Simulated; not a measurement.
Values are calculated unless marked as measured or tabulated.
Lr7+, 96 electrons, occupied as [Rn] 5f10.

Code: a radial shooting solver on a logarithmic mesh with Libxc functionals. Model: scalar-relativistic Kohn-Sham, BLYP, spin-polarised, spherical densities, finite nucleus; open shells are filled with parallel spins first (spin-orbit coupling, left out, can overturn this in heavy ions); Fermi nuclear charge, rms radius 5.95 fm (estimated from 0.836 A^(1/3) + 0.57 fm).

Energy parts (eV):
| part | energy |
|---|---|
| total | -1019911.91 |
| kinetic | 1267963.30 |
| electron-nucleus | -2634617.04 |
| Hartree | 362500.64 |
| exchange-correlation | -15758.81 |

Orbitals (lengths in bohr, moments of r in powers of bohr; <r^-3> diverges for s and p1/2):
| orbital | occ. | eigenvalue (eV) | <r^2> | <r^-3> | <r^4> | <r> |
|---|---|---|---|---|---|---|
| 1s down | 1 | -153869.1 | 0.0001869 | - | 1.044e-07 | 0.01143 |
| 1s up | 1 | -153869.0 | 0.0001869 | - | 1.044e-07 | 0.01143 |
| 2s up | 1 | -30197.38 | 0.002748 | - | 0.00001344 | 0.04790 |
| 2s down | 1 | -30197.35 | 0.002748 | - | 0.00001344 | 0.04790 |
| 2p up | 3 | -23943.69 | 0.002640 | 78130 | 0.00001403 | 0.04633 |
| 2p down | 3 | -23943.66 | 0.002640 | 78130 | 0.00001403 | 0.04633 |
| 3s up | 1 | -7972.419 | 0.01768 | - | 0.0004733 | 0.1241 |
| 3s down | 1 | -7971.633 | 0.01768 | - | 0.0004733 | 0.1241 |
| 3p up | 3 | -6279.247 | 0.01999 | 19830 | 0.0006257 | 0.1312 |
| 3p down | 3 | -6278.399 | 0.01999 | 19830 | 0.0006257 | 0.1312 |
| 3d up | 5 | -5060.768 | 0.01685 | 1956 | 0.0004930 | 0.1201 |
| 3d down | 5 | -5060.090 | 0.01685 | 1956 | 0.0004929 | 0.1201 |
| 4s up | 1 | -2239.902 | 0.07973 | - | 0.009057 | 0.2658 |
| 4s down | 1 | -2239.403 | 0.07973 | - | 0.009057 | 0.2658 |
| 4p up | 3 | -1689.452 | 0.09655 | 5532 | 0.01349 | 0.2917 |
| 4p down | 3 | -1689.042 | 0.09654 | 5531 | 0.01349 | 0.2917 |
| 4d up | 5 | -1225.111 | 0.1042 | 508.1 | 0.01649 | 0.3012 |
| 4d down | 5 | -1224.645 | 0.1042 | 508.0 | 0.01647 | 0.3011 |
| 4f up | 7 | -765.0130 | 0.09712 | 118.1 | 0.01616 | 0.2896 |
| 4f down | 7 | -764.2667 | 0.09706 | 118.1 | 0.01612 | 0.2895 |
| 5s up | 1 | -609.0480 | 0.3191 | - | 0.1415 | 0.5344 |
| 5s down | 1 | -606.7950 | 0.3183 | - | 0.1409 | 0.5337 |
| 5p up | 3 | -430.1497 | 0.4141 | 1478 | 0.2420 | 0.6077 |
| 5p down | 3 | -427.3551 | 0.4132 | 1485 | 0.2412 | 0.6069 |
| 5d up | 5 | -267.3994 | 0.5437 | 116.9 | 0.4359 | 0.6929 |
| 5d down | 5 | -264.3324 | 0.5435 | 117.3 | 0.4365 | 0.6926 |
| 6s up | 1 | -169.4821 | 1.370 | - | 2.608 | 1.110 |
| 6s down | 1 | -167.2402 | 1.383 | - | 2.663 | 1.115 |
| 6p up | 3 | -121.4821 | 1.980 | 298.4 | 5.512 | 1.334 |
| 6p down | 3 | -119.9363 | 2.007 | 291.4 | 5.669 | 1.343 |
| 5f up | 7 | -116.0269 | 0.9030 | 17.70 | 1.380 | 0.8801 |
| 5f down | 3 | -113.1082 | 0.9159 | 17.58 | 1.433 | 0.8854 |

The highest occupied level is 5f down at -113.11 eV. Spin moment in Bohr magnetons: 4. For comparison, the ionisation energy in NIST's Atomic Spectra Database is 121 eV (theoretical). In exact Kohn-Sham theory the highest level is minus the ionisation energy, but local and semilocal functionals leave it too shallow, through self-interaction and a potential that decays too fast; potentials with the right tail come closer. The spin density at the nucleus is -22.4 e/bohr^3 (1s 0.1, 2s -5.1, 3s -34.6, 4s 32.0, 5s -100.0, 6s 85.3). The density falls to 0.001 e/bohr^3 at r = 2.78 bohr. The electron density at the nucleus is 1.783e+07 e/bohr^3 (large components only). Summed over all electrons, <r^2> = 35.82 bohr^2, which gives a Langevin (diamagnetic) susceptibility term of -28.4 x 10^-6 cm^3/mol.

The run behind this took 0.32 s of wall time on one thread (processor not recorded).
